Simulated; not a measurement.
Bk+, configuration [Rn] 5f9 7s1. Method: scalar-relativistic Kohn-Sham, PBEsol, spin-unpolarised, spherical densities, point nucleus; computed with a radial shooting solver on a logarithmic mesh with Libxc functionals.

Unscreened Slater integrals over Kohn-Sham orbitals (cm^-1).

\begin{tabular}{lr}
integral & value \\ \hline
F0(7s,7s) & 54887 \\
F0(7s,5f) & 69275 \\
G3(7s,5f) & 4332.0 \\
F0(7s,6p) & 67271 \\
G1(7s,6p) & 7056.5 \\
F0(7s,6s) & 68909 \\
G0(7s,6s) & 2613.8 \\
F0(5f,5f) & 163450 \\
F2(5f,5f) & 79402 \\
F4(5f,5f) & 51321 \\
F6(5f,5f) & 37502 \\
F0(5f,6p) & 131720 \\
F2(5f,6p) & 58079 \\
G2(5f,6p) & 39538 \\
G4(5f,6p) & 28744 \\
F0(5f,6s) & 153620 \\
G3(5f,6s) & 48576 \\
F0(6p,6p) & 117620 \\
F2(6p,6p) & 64029 \\
F0(6p,6s) & 129790 \\
G1(6p,6s) & 78996 \\
F0(6s,6s) & 148620 \\
\end{tabular}

Derived for the open shells (J is the average intra-shell exchange parameter used in DFT+U). 5f: F4/F2 = 0.646, F6/F2 = 0.472, J = (286 F2 + 195 F4 + 250 F6)/6435 = 6541 cm^-1.

Time and hardware: the calculation behind this took 0.16 s on one thread (processor not recorded).
